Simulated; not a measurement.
# Nudged elastic band run: F₂GeH₆

Input file:

```yaml
crystal:
  periodic: [false, false, false]
  atoms:
    - { symbol: Ge, position_ang: [-0.862289, 0.540546, -0.882412] }
    - { symbol: H, position_ang: [0.433186, 1.096074, -0.217019] }
    - { symbol: H, position_ang: [-1.350435, 1.676422, -1.803488] }
    - { symbol: H, position_ang: [-1.891989, 0.256056, 0.214282] }
    - { symbol: H, position_ang: [-0.498598, -0.699537, -1.703433] }
    - { symbol: H, position_ang: [0.787781, -1.377561, 1.248745] }
    - { symbol: F, position_ang: [0.018461, -1.809401, 0.927082] }
    - { symbol: H, position_ang: [1.463507, 0.450992, 0.811197] }
    - { symbol: F, position_ang: [1.900276, -0.133492, 1.405045] }
basis:
  gaussian: { orbitals: def2-SVP }
hamiltonian:
  xc: b3lyp
  dispersion: d4
neb:
  order_check: false
  images: 7
  f_tol: 0.03
  max_iterations: 60
  final_atoms:
    - { symbol: Ge, position_ang: [-1.22064757, -0.28686644, -0.72584547] }
    - { symbol: H, position_ang: [2.52318389, 1.39148642, -0.01657383] }
    - { symbol: H, position_ang: [-0.59233667, 1.09475803, -0.92942657] }
    - { symbol: H, position_ang: [-2.25747168, -0.350071, 0.40106512] }
    - { symbol: H, position_ang: [-1.71876629, -0.92030585, -2.03392931] }
    - { symbol: H, position_ang: [0.59462023, -0.67284589, 1.19918838] }
    - { symbol: F, position_ang: [0.11283208, -1.36245781, -0.21801623] }
    - { symbol: H, position_ang: [2.04040871, 1.08832928, 0.48783677] }
    - { symbol: F, position_ang: [0.51807731, 0.01807226, 1.83570014] }
  initial_path:
    images:
      - { positions_ang: [[-0.862289, 0.540546, -0.882412], [0.433186, 1.096074, -0.217019], [-1.350435, 1.676422, -1.803488], [-1.891989, 0.256056, 0.214282], [-0.498598, -0.699537, -1.703433], [0.787781, -1.377561, 1.248745], [0.018461, -1.809401, 0.927082], [1.463507, 0.450992, 0.811197], [1.900276, -0.133492, 1.405045]] }
      - { positions_ang: [[-0.86858298, 0.45836897, -0.84687814], [0.51406932, 1.08154543, -0.15803685], [-1.28844958, 1.63712568, -1.73798805], [-1.91797773, 0.22685482, 0.22595605], [-0.51759777, -0.73826697, -1.71290265], [0.80656139, -1.29284073, 1.22141523], [-0.02095504, -1.68034187, 0.82944639], [1.42838226, 0.47941397, 0.77428291], [1.86445013, -0.1717603, 1.40470411]] }
      - { positions_ang: [[-0.87487696, 0.37619194, -0.81134428], [0.59495265, 1.06701686, -0.09905471], [-1.22646416, 1.59782936, -1.67248811], [-1.94396647, 0.19765365, 0.23763011], [-0.53659754, -0.77699693, -1.72237231], [0.82534178, -1.20812047, 1.19408545], [-0.06037108, -1.55128274, 0.73181078], [1.39325751, 0.50783594, 0.73736883], [1.82862426, -0.2100286, 1.40436322]] }
      - { positions_ang: [[-0.88117093, 0.29401491, -0.77581041], [0.67583597, 1.05248829, -0.04007256], [-1.16447875, 1.55853304, -1.60698816], [-1.9699552, 0.16845247, 0.24930416], [-0.55559731, -0.8157269, -1.73184196], [0.84412217, -1.1234002, 1.16675568], [-0.09978712, -1.42222362, 0.63417518], [1.35813277, 0.53625791, 0.70045474], [1.79279839, -0.2482969, 1.40402233]] }
      - { positions_ang: [[-0.88746491, 0.21183788, -0.74027655], [0.75671929, 1.03795972, 0.01890959], [-1.10249333, 1.51923672, -1.54148822], [-1.99594393, 0.13925129, 0.26097822], [-0.57459708, -0.85445686, -1.74131161], [0.86290257, -1.03867994, 1.1394259], [-0.13920315, -1.29316449, 0.53653957], [1.32300803, 0.56467988, 0.66354066], [1.75697252, -0.2865652, 1.40368144]] }
      - { positions_ang: [[-0.97076058, 0.0871618, -0.73666878], [1.19833544, 1.12634139, 0.01003873], [-0.97495416, 1.41311705, -1.38847281], [-2.06132587, 0.01692072, 0.29599994], [-0.86063938, -0.87091911, -1.81446604], [0.79583198, -0.94722142, 1.15436652], [-0.07619435, -1.31048782, 0.34790062], [1.5023582, 0.69559223, 0.61961469], [1.44724871, -0.21040583, 1.51168612]] }
      - { positions_ang: [[-1.05405624, -0.03751428, -0.73306101], [1.63995159, 1.21472307, 0.00116788], [-0.847415, 1.30699738, -1.2354574], [-2.1267078, -0.10540985, 0.33102167], [-1.14668169, -0.88738136, -1.88762046], [0.7287614, -0.85576291, 1.16930714], [-0.01318554, -1.32781115, 0.15926167], [1.68170837, 0.82650458, 0.57568871], [1.13752491, -0.13424647, 1.61969079]] }
      - { positions_ang: [[-1.13735191, -0.16219036, -0.72945324], [2.08156774, 1.30310474, -0.00770298], [-0.71987583, 1.2008777, -1.08244198], [-2.19208974, -0.22774043, 0.3660434], [-1.43272399, -0.9038436, -1.96077488], [0.66169081, -0.7643044, 1.18424776], [0.04982327, -1.34513448, -0.02937728], [1.86105854, 0.95741693, 0.53176274], [0.82780111, -0.0580871, 1.72769547]] }
      - { positions_ang: [[-1.22064757, -0.28686644, -0.72584547], [2.52318389, 1.39148642, -0.01657383], [-0.59233667, 1.09475803, -0.92942657], [-2.25747168, -0.350071, 0.40106512], [-1.71876629, -0.92030585, -2.03392931], [0.59462023, -0.67284589, 1.19918838], [0.11283208, -1.36245781, -0.21801623], [2.04040871, 1.08832928, 0.48783677], [0.51807731, 0.01807226, 1.83570014]] }
```

Run as:

```bash
$ dft run input.yaml --threads 2 --pin off --max-ram 3072MiB --backend cpu --events-out ev --progress --plain --runs-dir out
```

Output, in part (warnings, iteration lines, the closing report on the highest movable image, with atoms numbered from 0):

```
NEB end point (image 0): max|allowed force component| = 9.079e-3 eV/Å (the criterion of neb.relax_end_points is 1.000e-2)
NEB end point (image 8): max|allowed force component| = 5.614e-3 eV/Å (the criterion of neb.relax_end_points is 1.000e-2)
NEB iter   1: max|band force component| = 3.312e0 eV/Å  barrier→ = 2.0975 eV  barrier← = 2.5209 eV  Δτ_max = 0.2000 Å  (209 SCF iters)
NEB iter   2: max|band force component| = 1.782e0 eV/Å  barrier→ = 1.6741 eV  barrier← = 2.0975 eV  Δτ_max = 0.2000 Å  (195 SCF iters)
NEB iter   3: max|band force component| = 1.923e0 eV/Å  barrier→ = 1.6983 eV  barrier← = 2.1218 eV  Δτ_max = 0.1022 Å  (192 SCF iters)
NEB iter   4: max|band force component| = 1.571e0 eV/Å  barrier→ = 1.5258 eV  barrier← = 1.9493 eV  Δτ_max = 0.0997 Å  (182 SCF iters)
NEB iter   5: max|band force component| = 1.389e0 eV/Å  barrier→ = 1.5479 eV  barrier← = 1.9714 eV  Δτ_max = 0.1024 Å  (176 SCF iters)
NEB iter   6: max|band force component| = 8.773e-1 eV/Å  barrier→ = 1.4576 eV  barrier← = 1.8811 eV  Δτ_max = 0.1002 Å  (176 SCF iters)
NEB iter   7: max|band force component| = 9.687e-1 eV/Å  barrier→ = 1.5303 eV  barrier← = 1.9537 eV  Δτ_max = 0.0502 Å  (180 SCF iters)
NEB iter   8: max|band force component| = 6.834e-1 eV/Å  barrier→ = 1.4714 eV  barrier← = 1.8948 eV  CI = image 3  Δτ_max = 0.1005 Å  (177 SCF iters)
NEB iter   9: max|band force component| = 4.032e-1 eV/Å  barrier→ = 1.4392 eV  barrier← = 1.8626 eV  CI = image 3  Δτ_max = 0.1947 Å  (177 SCF iters)
NEB iter  10: max|band force component| = 2.813e-1 eV/Å  barrier→ = 1.4235 eV  barrier← = 1.8470 eV  CI = image 3  Δτ_max = 0.1945 Å  (179 SCF iters)
NEB iter  11: max|band force component| = 2.278e-1 eV/Å  barrier→ = 1.4170 eV  barrier← = 1.8404 eV  CI = image 3  Δτ_max = 0.1770 Å  (176 SCF iters)
NEB iter  12: max|band force component| = 4.205e-1 eV/Å  barrier→ = 1.4107 eV  barrier← = 1.8341 eV  CI = image 3  Δτ_max = 0.0852 Å  (179 SCF iters)
NEB iter  13: max|band force component| = 1.838e-1 eV/Å  barrier→ = 1.4050 eV  barrier← = 1.8284 eV  CI = image 3  Δτ_max = 0.0877 Å  (173 SCF iters)
NEB iter  14: max|band force component| = 1.331e-1 eV/Å  barrier→ = 1.4008 eV  barrier← = 1.8243 eV  CI = image 3  Δτ_max = 0.0876 Å  (171 SCF iters)
NEB iter  15: max|band force component| = 8.212e-2 eV/Å  barrier→ = 1.3970 eV  barrier← = 1.8204 eV  CI = image 3  Δτ_max = 0.0875 Å  (175 SCF iters)
NEB iter  16: max|band force component| = 7.680e-2 eV/Å  barrier→ = 1.3949 eV  barrier← = 1.8183 eV  CI = image 3  Δτ_max = 0.0888 Å  (176 SCF iters)
NEB iter  17: max|band force component| = 8.453e-2 eV/Å  barrier→ = 1.3936 eV  barrier← = 1.8170 eV  CI = image 3  Δτ_max = 0.0438 Å  (181 SCF iters)
NEB iter  18: max|band force component| = 4.014e-2 eV/Å  barrier→ = 1.3933 eV  barrier← = 1.8167 eV  CI = image 3  Δτ_max = 0.0438 Å  (184 SCF iters)
NEB iter  19: max|band force component| = 3.800e-2 eV/Å  barrier→ = 1.3931 eV  barrier← = 1.8165 eV  CI = image 3  Δτ_max = 0.0219 Å  (180 SCF iters)
NEB iter  20: max|band force component| = 3.072e-2 eV/Å  barrier→ = 1.3928 eV  barrier← = 1.8163 eV  CI = image 3  Δτ_max = 0.0219 Å  (180 SCF iters)
NEB iter  21: max|band force component| = 1.835e-2 eV/Å  barrier→ = 1.3927 eV  barrier← = 1.8162 eV  CI = image 3  Δτ_max = 0.0000 Å  (345 SCF iters)
Total energy: -62038.14887634 eV, -2279.8599202378 hartree
Atom 0 at    -0.823088     0.150718    -0.678894 Å, force    -0.003756    -0.006349    -0.004061 eV/Å
Atom 1 at     0.659089     0.983223    -0.050259 Å, force     0.006039     0.001930    -0.000593 eV/Å
Atom 2 at    -0.861325     1.535668    -1.408937 Å, force    -0.000291     0.000371     0.002752 eV/Å
Atom 3 at    -2.026587     0.147165     0.270874 Å, force     0.004499     0.001094     0.001460 eV/Å
Atom 4 at    -0.691877    -0.889305    -1.799081 Å, force    -0.004443    -0.000382    -0.000323 eV/Å
Atom 5 at     0.917164    -0.925732     1.117064 Å, force    -0.011465    -0.004231    -0.004604 eV/Å
Atom 6 at    -0.033363    -1.314760     0.514557 Å, force     0.003577    -0.000990    -0.003738 eV/Å
Atom 7 at     1.154170     0.560973     0.584862 Å, force    -0.000520     0.002525    -0.000980 eV/Å
Atom 8 at     1.705717    -0.247851     1.449813 Å, force     0.006359     0.006032     0.010085 eV/Å
Dipole moment:    -0.221586     0.205301    -0.256115 e Å
```

It converged. The profile has 2 maxima (images 1, 3) with wells between them (image 2): this band takes more than one step, which may be the mechanism or a detour left from its start path. Neighbouring images differ by up to 1.4 eV, so the band resolves the path poorly. A vibrational analysis at the climbing image gives 2 clearly imaginary modes (960i, 66i cm⁻¹): a point of higher order, so a lower path passes nearby. The orbitals stay closed-shell, which can raise the energy where a bond breaks towards radicals; this wasn't checked here.

Final band (atoms are numbered from 1 in the order of the input):

```tsv
image	path coordinate (Å)	energy (kJ/mol)	Ge1–H2 (Å)	H6–F7 (Å)	H8–F9 (Å)
0	0.00	0.0	1.56	0.94	0.94
1	1.08	4.3	1.56	0.94	0.94
2	2.15	1.9	1.56	0.94	0.94
3	3.23	134.4	1.81	1.19	1.31
4	4.10	32.6	2.41	1.51	1.82
5	4.97	-24.9	3.11	1.65	2.14
6	5.83	-32.1	3.66	1.66	2.22
7	6.70	-36.8	3.86	1.64	2.24
8	7.56	-40.9	4.16	1.65	2.30
```

Run time: 5.3 min on 2 threads of Intel(R) Xeon(R) Platinum 8488C (Sapphire Rapids), on a shared host, peak memory 0.23 GiB.
